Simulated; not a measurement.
Results of a calculation; reference values are marked as such.
Ionisation ladder of bohrium, from Bh12+ to Bh15+. Each ion is in the ground configuration listed by NIST, and IE = E(next ion) - E(this ion). Level of theory: scalar-relativistic Kohn-Sham, SCAN, spin-polarised, spherical densities, finite nucleus; open shells are filled with parallel spins first (spin-orbit coupling, left out, can overturn this in heavy ions); meta-GGA in the generalised Kohn-Sham scheme; Fermi nuclear charge, rms radius 5.97 fm (estimated from 0.836 A^(1/3) + 0.57 fm) (a radial shooting solver on a logarithmic mesh with Libxc functionals).

\begin{tabular}{lrrrrrrrrr}
species & configuration & E (hartree) & IE, Delta-SCF (eV) & -e(HOMO) (eV) & HOMO & <r> HOMO (bohr) & IE, NIST (eV) & kind & error (eV) \\ \hline
Bh12+ & [Rn] 5f9 & -41442.4381 & 257.09 & 228.93 & 6p down & 1.15 & 255 & theory & +2.1 \\
Bh13+ & [Rn] 5f8 & -41432.9904 & 283.70 & 250.61 & 6p down & 1.13 & 281 & theory & +2.7 \\
Bh14+ & [Rn] 5f7 & -41422.5647 & 319.08 & 272.66 & 6p down & 1.11 & 318 & theory & +1.1 \\
Bh15+ & [Rn] 5f6 & -41410.8387 & 347.32 & 295.82 & 6p down & 1.09 & 337 & theory & +10.3 \\
\end{tabular}

Reference values: NIST Atomic Spectra Database (exp. = measured, semi-emp. = semi-empirical, theory = theoretical value adopted there). The ionisation energy per charge of the ion left behind rises most, in proportion, at Bh14+ ([Rn] 5f7), from 20.264 to 21.272 eV. Open shells are spherical and high-spin; term and fine-structure splittings are not resolved. Spin-orbit splitting is averaged out at the scalar-relativistic level.

Run times: 5 timed runs behind this needed 0.31 to 3 s of wall time each (median 0.32 s), on one thread (processor not recorded).
